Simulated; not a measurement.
Species: Pa V. Configuration: [Rn] 6f1 (not the ground configuration).

Method: scalar-relativistic Kohn-Sham, PBEsol, spin-unpolarised, spherical densities, finite nucleus; Fermi nuclear charge, rms radius 5.6995 fm; computed with a radial shooting solver on a logarithmic mesh with Libxc functionals.

Energy parts (eV):
| part | energy |
|---|---|
| total | -739619.17 |
| kinetic | 864806.80 |
| electron-nucleus | -1863934.49 |
| Hartree | 271865.50 |
| exchange-correlation | -12356.98 |

Orbitals (lengths in bohr, moments of r in powers of bohr):
\begin{tabular}{lrrr}
orbital & occ. & eigenvalue (eV) & <r^2> \\ \hline
1s & 2 & -112899.5 & 0.0002703 \\
2s & 2 & -21063.31 & 0.004043 \\
2p & 6 & -17586.95 & 0.003592 \\
3s & 2 & -5334.171 & 0.02589 \\
3p & 6 & -4365.808 & 0.02764 \\
3d & 10 & -3507.920 & 0.02299 \\
4s & 2 & -1384.506 & 0.1199 \\
4p & 6 & -1067.779 & 0.1396 \\
4d & 10 & -743.1766 & 0.1527 \\
4f & 14 & -397.3240 & 0.1537 \\
5s & 2 & -342.0111 & 0.5183 \\
5p & 6 & -244.3661 & 0.6572 \\
5d & 10 & -139.8795 & 0.9141 \\
6s & 2 & -88.3633 & 2.352 \\
6p & 6 & -62.6493 & 3.295 \\
6f & 1 & -17.6245 & 17.13 \\
\end{tabular}

The highest occupied level is 6f at -17.624 eV. The density falls to 0.001 e/bohr^3 at r = 4.54 bohr.

Timing: the run behind this took 0.18 s of wall time on one thread (processor not recorded).
